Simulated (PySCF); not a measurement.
Deprotonation enthalpy (ΔH): calculation against experiment

Energies: ωB97X-D3(BJ)/ma-def2-TZVP (PySCF, density fitting, integration grid level 2) on PBE0-D3(BJ)/ma-def2-SVP structures. Thermal corrections: PBE0-D3(BJ)/ma-def2-SVP frequencies, unscaled, ideal gas at 298.15 K and 1 bar, quasi-RRHO entropy.

| molecule | computed / kJ/mol | measured / kJ/mol | difference |
| --- | --- | --- | --- |
| `C[SiH](C)O` (C2H8OSi) | 1515 | 1502 | 13 |
| cyclobutanone, `O=C1CCC1` (C4H6O) | 1551 | 1536 | 15 |
| `C[Si](F)(F)F` (CH3F3Si) | 1572 | 1548 | 23 |
| `FCCl` (CH2ClF) | 1623 | 1615 | 9 |
| allyl fluoride, `C=CCF` (C3H5F) | 1626 | 1628 | -2 |

Measured values: NIST Chemistry WebBook, evaluated or the median of agreeing entries. Evaluated proton affinities, basicities and acidities carry uncertainties of about 8 kJ/mol, some more. Mean signed difference 11.7 kJ/mol, mean absolute 12.3 kJ/mol, over these rows.

What do calculation and experiment give for N-methylformamide, `CNC=O` (C2H5NO)?

Computed 1526 kJ/mol, measured 1508 kJ/mol.

Differences come from unrounded values, so a last digit can differ from that of the printed terms.

Run times: 6 timed runs behind this (inputs of 5 to 12 atoms) needed 71 s to 17 min of wall time each (median 6.5 min), on one thread of various Arm Neoverse and Intel Xeon processors. The hosts were shared, so the times are rough.
